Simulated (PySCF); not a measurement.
Computed with PBE-D3(BJ)/def2-SVP // CAM-B3LYP-D3(BJ)/def2-SVP (PySCF 2.14.0). Gas-phase values, no solvent. Excitations are Tamm–Dancoff values on a coarser integration grid. The basis has no diffuse functions, so Rydberg states are missing or too high.

Reference species: cyclo-B9N9 (neutral, multiplicity 1).

```yaml
S1 oscillator strength: 0.000
S1 excitation (TDA): 4.68 eV
brightest of the four lowest singlets (TDA): 4.92 eV
```

After one change: the S1 oscillator strength hardly moves; the S1 excitation (TDA) falls by 0.53 eV; the brightest of the four lowest singlets (TDA) rises by 0.28 eV.

**Question.** Which change was made? The new species is one of these.
A) cyclo-B11N11
B) cyclo-B10N10
C) cyclo-B12N12
D) cyclo-B8N8

**Answer.** D, cyclo-B8N8
